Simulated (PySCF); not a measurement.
A species of formula C7H15OP has this rotational fingerprint, computed with PBE0/pcSseg-1 in PySCF (dipole) on a GFN2-xTB geometry, gas phase:

- Rotational constants: A = 1658, B = 1085, C = 896.9 MHz
- Dipole components: |μa| = 0.03 D, |μb| = 2.24 D, |μc| = 3.10 D
- Inertial defect: -207.33 u·Å²
- κ: -0.51

Question: Which candidate fits, each taken in the one conformer that was computed?
A. `[CH3:1][C@@H:2]1[CH2:3][CH2:4][CH2:5][P@:6]([CH3:7])(=[O:8])[CH2:9]1` with C1–C2–C3–C4 172°, C2–C3–C4–C5 67°, C3–C4–C5–P6 -57°, C4–C5–P6–C7 -68°
B. `[CH2:1]=[CH:2][CH2:3][P@@:4]([CH3:5])(=[O:6])[CH:7]([CH3:8])[CH3:9]` with C1–C2–C3–P4 -124°, C2–C3–P4–C5 177°, C3–P4–C7–C8 59°
C. `[CH3:1][CH2:2][CH2:3][P:4]1[CH2:5][CH2:6][O:7][CH2:8][CH2:9]1` with C1–C2–C3–P4 -178°, C2–C3–P4–C5 -78°, C3–P4–C5–C6 -155°, P4–C5–C6–O7 65°, C5–C6–O7–C8 -66°, C6–O7–C8–C9 66°
D. `O=[P@@]1(C)C[C@H]1C(C)(C)C`
E. `[CH3:1][P:2]([CH3:3])(=[O:4])[CH:5]1[CH2:6][CH2:7][CH2:8][CH2:9]1` with C1–P2–C5–C6 180°, P2–C5–C6–C7 -111°, C5–C6–C7–C8 -30°, C6–C7–C8–C9 42°, C7–C8–C9–C5 -38°

Answer: B. It is C=CC[P@@](C)(=O)C(C)C, an asymmetric top, point group C1. The candidates at the same level (rigid rotor, commonest isotopes):

```tsv
SMILES	A (MHz)	B (MHz)	C (MHz)	μa (D)	μb (D)	μc (D)	Δ (u·Å²)	point group	rotor
CCCP1CCOCC1	3216	689.6	624.5	1.13	0.12	0.30	-80.81	C1	near-prolate asymmetric top
C=CC[P@@](C)(=O)C(C)C	1658	1085	896.9	0.03	2.24	3.10	-207.33	C1	asymmetric top
CP(C)(=O)C1CCCC1	2392	980.6	878.3	0.05	0.52	3.76	-151.25	C1	asymmetric top
CC(C)(C)[C@@H]1C[P@]1(C)=O	2320	929.2	890.0	0.41	3.64	0.86	-193.91	C1	near-prolate asymmetric top
C[C@@H]1CCC[P@](C)(=O)C1	2046	1073	901.1	3.50	1.56	2.38	-157.26	C1	asymmetric top
```

`C[C@@H]1CCC[P@](C)(=O)C1` has A 23 % too high; `CC(C)(C)[C@@H]1C[P@]1(C)=O` has A 40 % too high; `CP(C)(=O)C1CCCC1` has A 44 % too high; `CCCP1CCOCC1` has A 94 % too high. No structure here is proved a minimum.

Timing: 5 timed runs behind this (PBE0/pcSseg-1 NMR shielding; inputs of 24 atoms) took 46 to 83 s of wall time each (median 51 s), on one thread of Arm Neoverse V1 or Arm Neoverse V2. The hosts were shared with other jobs.
